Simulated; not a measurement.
`[CH3][GaH][BH]CO` + `N=[C](F)[AlH2]` → `[CH3][GaH][C](=N)F` + `OC[BH][AlH2]`  (redistribution)

Program: an electronic-structure code. Geometries: PBE0-D4/def2-TZVP. ΔE: electronic, gas phase. CCSD(T)/CBS adds triple-zeta CCSD(T) − MP2 to the extrapolated MP2 energy (def2 sets, frozen cores). Functionals use def2-TZVPP. B3LYP here is the variant with VWN-RPA as its local correlation; programs differ in this. For Ga outer-core shells are correlated without core-valence functions, which leaves a few kJ/mol of doubt a bond. Scalar relativity is left out up to krypton. Each species was taken in one conformer, which may not be the lowest. Close contacts that the SMILES don't draw, and that count in the energies: O···Ga 2.46 Å in `[CH3][GaH][BH]CO`.

Problem. Is it downhill or uphill in electronic energy at CCSD(T)/CBS, and by how much? (An estimate is asked.)

Solution. Computed: Uphill: ΔE = +0.37 eV.

Problem. What do these levels give: B3LYP-D4, ωB97X-V, PBE, r2SCAN, PBE0, HF/def2-TZVPP, MP2/def2-TZVPP, SCS-MP2/def2-TZVPP, CCSD/def2-TZVPP, MP2/def2-QZVPP, SCS-MP2/def2-QZVPP, MP2/CBS(def2)? (Best estimate.)

Solution. The calculation gave: B3LYP-D4 0.32, ωB97X-V 0.32, PBE 0.26, r2SCAN 0.35, PBE0 0.27, HF/def2-TZVPP 0.23, MP2/def2-TZVPP 0.39, SCS-MP2/def2-TZVPP 0.35, CCSD/def2-TZVPP 0.33, MP2/def2-QZVPP 0.40, SCS-MP2/def2-QZVPP 0.36, MP2/CBS(def2) 0.41 eV.

Largest T1 diagnostic among the species: 0.014.

In def2-TZVPP, CCSD(T) changes the Hartree–Fock value by +0.12 eV (the triples alone add +0.02 eV) and MP2 changes it by +0.16 eV. The D4 term adds +0.05 eV with B3LYP and +0.02 eV with PBE0; it sums over pairs of atoms, weighted by their polarisabilities, and B3LYP, whose exchange is more repulsive, gets the larger term.

Wall times of runs on species here (7 to 13 atoms): PBE0-D4/def2-TZVPP single point (4 runs), 2.4 to 4.6 s each on 2 threads, plus one NVIDIA H100 GPU for one of the runs; PBE0-D4/def2-TZVP vibrational analysis (3 runs), 59 s to 2.5 min each on 2 threads, plus one NVIDIA H100 GPU for one of the runs. They ran on AMD EPYC 7R13 or Arm Neoverse V2 (where recorded). Some hosts and some GPUs were shared with other jobs. The program was a development build.
